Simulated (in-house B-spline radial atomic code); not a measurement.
Ionisation energies along the 45-electron series, configuration 1s2 2s2 2p6 3s2 3p6 3d10 4s2 4p6 4d3/2(4) 4d5/2(5), as differences of self-consistent energies. Dirac energy differences include first-order Breit, QED and recoil terms. NIST's values go from ground level to ground level; the uncertainty of those that are theory runs from under 0.1 % in few-electron ions to several per cent in heavy many-electron ones. Computed with an all-electron radial atomic-structure program (B-spline basis): Dirac-Hartree-Fock, jj configuration that fills j = l - 1/2 first, finite nuclei.

A number in brackets counts the electrons of a j subshell.

```json
{"ion": "Bk52+", "configuration after": "[Kr] 4d3/2(4) 4d5/2(4)", "ionisation energy (eV)": "3157.2", "IE/(q+1)² (eV)": "1.124", "-ε less Coulomb ΔSCF (eV)": "1.5763", "Breit and QED recoil part (eV)": "-2.1218", "tabulated value (eV)": "3154", "tabulated kind": "tabulated theory", "computed minus tabulated (eV)": "3"}
{"ion": "Cf53+", "configuration after": "[Kr] 4d3/2(4) 4d5/2(4)", "ionisation energy (eV)": "3264.1", "IE/(q+1)² (eV)": "1.1194", "-ε less Coulomb ΔSCF (eV)": "1.5777", "Breit and QED recoil part (eV)": "-2.2341", "tabulated value (eV)": "3261", "tabulated kind": "tabulated theory", "computed minus tabulated (eV)": "3"}
{"ion": "Es54+", "configuration after": "[Kr] 4d3/2(4) 4d5/2(4)", "ionisation energy (eV)": "3372.7", "IE/(q+1)² (eV)": "1.1149", "-ε less Coulomb ΔSCF (eV)": "1.5789", "Breit and QED recoil part (eV)": "-2.3501", "tabulated value (eV)": "3370", "tabulated kind": "tabulated theory", "computed minus tabulated (eV)": "3"}
{"ion": "Fm55+", "configuration after": "[Kr] 4d3/2(4) 4d5/2(4)", "ionisation energy (eV)": "3483.0", "IE/(q+1)² (eV)": "1.1107", "-ε less Coulomb ΔSCF (eV)": "1.5802", "Breit and QED recoil part (eV)": "-2.47", "tabulated value (eV)": "3480", "tabulated kind": "tabulated theory", "computed minus tabulated (eV)": "3"}
{"ion": "Md56+", "configuration after": "[Kr] 4d3/2(4) 4d5/2(4)", "ionisation energy (eV)": "?", "IE/(q+1)² (eV)": "?", "-ε less Coulomb ΔSCF (eV)": "?", "Breit and QED recoil part (eV)": "?", "tabulated value (eV)": "?", "tabulated kind": "tabulated theory", "computed minus tabulated (eV)": "?"}
{"ion": "No57+", "configuration after": "[Kr] 4d3/2(4) 4d5/2(4)", "ionisation energy (eV)": "?", "IE/(q+1)² (eV)": "?", "-ε less Coulomb ΔSCF (eV)": "?", "Breit and QED recoil part (eV)": "?", "tabulated value (eV)": "?", "tabulated kind": "tabulated theory", "computed minus tabulated (eV)": "?"}
{"ion": "Lr58+", "configuration after": "[Kr] 4d3/2(4) 4d5/2(4)", "ionisation energy (eV)": "3824.5", "IE/(q+1)² (eV)": "1.0987", "-ε less Coulomb ΔSCF (eV)": "1.5836", "Breit and QED recoil part (eV)": "-2.8531", "tabulated value (eV)": "3821", "tabulated kind": "tabulated theory", "computed minus tabulated (eV)": "3"}
```

Task: Fill in the row of Md56+.

Result: ionisation energy (eV): 3595.1; IE/(q+1)² (eV): 1.1065; -ε less Coulomb ΔSCF (eV): 1.5813; Breit and QED recoil part (eV): -2.5937; tabulated value (eV): 3592; computed minus tabulated (eV): 3.

Task: Fill in the row of No57+.

Result: ionisation energy (eV): 3708.9; IE/(q+1)² (eV): 1.1025; -ε less Coulomb ΔSCF (eV): 1.5825; Breit and QED recoil part (eV): -2.7214; tabulated value (eV): 3705; computed minus tabulated (eV): 4.

Timing: 14 timed runs behind this took 0.35 to 0.81 s of wall time each (median 0.52 s), on one thread (processor not recorded).
